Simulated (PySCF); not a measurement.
**Cf⁸⁰⁺: ionisation energy**

Cf⁸⁰⁺ [Ar] → Cf⁸¹⁺ [Ne] 3s2 3p5 [3p1/2^2 3p3/2^3, M_J = 3/2], as a difference of total energies. All numbers are calculated (PySCF 2.14, the two-component X2C-1e Hamiltonian, in an even-tempered Gaussian basis (17 s from 33 bohr⁻², ratio 2.4; 15 p from 43 bohr⁻², ratio 2.4; 4 d from 150 bohr⁻², ratio 2.6; 4 f from 230 bohr⁻², ratio 2.6)). Correlated levels: 1s2 frozen; the 50 highest virtual spinors dropped. "Screened" scales the spin-orbit matrix elements by Boettger's factors to mimic the two-electron term; Breit and QED terms are absent.

| method | ionisation energy (eV) |
| --- | --- |
| GHF (spin-free) | 11674.0 |
| GMP2 (spin-free) | 11675.2 |
| GHF (screened spin-orbit) | 11305.0 |
| GMP2 (screened spin-orbit) | 11306.2 |

Breit and QED terms and the two-electron picture change are absent.

The spin-free rows lack the spin-orbit shift.

For comparison: 11300 ± 150 eV (theoretical estimate listed by NIST; NIST Atomic Spectra Database, ionization energies).
